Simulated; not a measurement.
Reactions of CH$_{5}$FSiZn (`F[CH]([SiH3])[ZnH]`).

Isolated molecules relaxed with PBE0-D4/def2-TZVP; ΔE leaves out vibrations. CBS: MP2 limit from def2 TZ/QZ plus the TZ coupled-cluster correction, frozen cores. This one scheme is used for every species. Functionals use def2-TZVPP. For Ga outer-core shells are correlated without core-valence functions, which leaves a few kJ/mol of doubt a bond. Scalar relativity is left out up to krypton. Each species was taken in one conformer, which may not be the lowest.

```
                                                                                     reaction  r2SCAN-D4 (eV)
                                                  `F[CH]([SiH3])[ZnH]` → `[F][Zn][CH2][SiH3]`           -2.23
                               `F[CH]([SiH3])[ZnH]` + `NBCF` → `NB([SiH3])CF` + `F[CH2][ZnH]`            0.09
              `F[CH]([SiH3])[ZnH]` + `[BH2][AlH][OH]` → `[BH2][AlH][O][SiH3]` + `F[CH2][ZnH]`           -1.15
                                       `F[CH]([SiH3])[ZnH]` + NH₃ → `[NH2][ZnH]` + `FC[SiH3]`           -0.41
                                      `F[CH]([SiH3])[ZnH]` + `SS` → `FC([SiH3])SS` + `[ZnH2]`           -0.02
                                             `F[CH]([SiH3])[ZnH]` + H₂ → `F[CH2][ZnH]` + SiH₄           -0.25
                                            `F[CH]([SiH3])[ZnH]` + H₂ → `[ZnH2]` + `FC[SiH3]`           -0.37
`F[CH]([SiH3])[ZnH]` + `[CH3][Al]([SiH3])[BH]O` → `O[BH][Al]([SiH3])[SiH3]` + `C[CH](F)[ZnH]`            0.08
                          `F[CH]([SiH3])[ZnH]` + `[SH][GaH2]` → `[ZnH][S][GaH2]` + `FC[SiH3]`           -1.34
                       `F[CH]([SiH3])[ZnH]` + `BO[SiH2]F` → `F[SiH2][O][ZnH]` + `BC(F)[SiH3]`            0.04
```

(1) Give the CCSD(T)/CBS values in the same order. (Best estimate.)

Largest T1 diagnostic: 0.016, for `[ZnH2]`.

Results:

(1) Computed: -2.37, 0.10, -1.18, -0.43, 0.04, -0.28, -0.38, 0.12, -1.39, 0.08 eV.

Wall times of runs on species here (2 to 13 atoms): PBE0-D4/def2-TZVPP single point (23 runs), 0.05 to 6 s each; r2SCAN-D4/def2-TZVPP single point (23 runs), 0.2 to 7 s each; PBE0-D4/def2-TZVP relaxation (23 runs), 0.15 s to 3.3 min each; PBE0-D4/def2-TZVP vibrational analysis (18 runs), 0.15 s to 4.4 min each; CCSD(T)/def2-TZVPP single point (15 runs), 0.1 s to 4.9 min each. They ran on 2 to 4 threads of various AMD EPYC, Arm Neoverse and Intel Xeon processors (where recorded). Some hosts were shared with other jobs. The program was a development build.
